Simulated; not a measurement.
All-electron atom: Te V in [Kr] 4d9.75 5s2 4f0.25 (fractional occupations, a model configuration).

Method: Dirac Kohn-Sham, PBEsol, spin-unpolarised, spherical densities, point nucleus; open shells fill j = l - 1/2 first; computed with a radial shooting solver on a logarithmic mesh with Libxc functionals.

Energy parts (hartree):
| part | energy |
|---|---|
| total | -6789.96387 |
| kinetic | 7180.85685 |
| electron-nucleus | -16417.87717 |
| Hartree | 2618.79450 |
| exchange-correlation | -171.73806 |

Orbitals (lengths in bohr, moments of r in powers of bohr; r(max) is where P^2 peaks):
orbital  occ.  eigenvalue (hartree)      <r^4>     <r^2>      <r>   r(max)  small-component weight
1s1/2       2             -1162.671  2.875e-06  0.001049  0.02782  0.01794                3.66e-02
2s1/2       2             -179.6945  0.0004921   0.01689   0.1195   0.1015                7.80e-03
2p1/2       2             -168.4908  0.0003151   0.01251   0.1008  0.07796                7.83e-03
2p3/2       4             -158.4105  0.0003754   0.01380   0.1064  0.08266                7.44e-03
3s1/2       2             -37.10781    0.02146    0.1186   0.3220   0.2929                2.29e-03
3p1/2       2             -32.50080    0.02056    0.1134   0.3123   0.2793                2.23e-03
3p3/2       4             -30.62161    0.02356    0.1216   0.3237   0.2898                2.13e-03
3d3/2       4             -22.48913    0.01947    0.1030   0.2947   0.2360                2.01e-03
3d5/2       6             -22.09593    0.02032    0.1054   0.2983   0.2390                1.98e-03
4s1/2       2              -7.69237     0.6395    0.6584   0.7632   0.7006                6.47e-04
4p1/2       2              -6.10523     0.8080    0.7279   0.7990   0.7207                5.86e-04
4p3/2       4              -5.74473     0.9284    0.7801   0.8273   0.7450                5.54e-04
4d3/2       4              -3.20301      1.881     1.053   0.9494   0.8030                4.15e-04
4d5/2    5.75              -3.14751      1.971     1.078   0.9605   0.8117                4.07e-04
5s1/2       2              -1.98825      21.15     3.837    1.853    1.690                1.35e-04
5p1/2       0              -1.58504      33.63     4.807    2.071    1.872                1.10e-04
5p3/2       0              -1.53239      37.68     5.096    2.133    1.932                1.05e-04
6s1/2       0              -0.86912      333.2     15.63    3.750    3.646                4.66e-05
4f5/2    0.25              -0.79018      73.06     6.064    2.209    1.740                9.02e-05
4f7/2       0              -0.78875      73.93     6.107    2.218    1.752                8.92e-05

The highest occupied level is 4f5/2 at -21.502 eV. The configuration is held as typed, so some empty levels lie below it. Summed over all electrons, <r^2> = 27.61 bohr^2, which gives a Langevin (diamagnetic) susceptibility term of -21.9 x 10^-6 cm^3/mol. The density falls to 0.001 e/bohr^3 at r = 3.34 bohr.

Run time: the calculation behind this needed 0.18 s of wall time on one thread (processor not recorded).
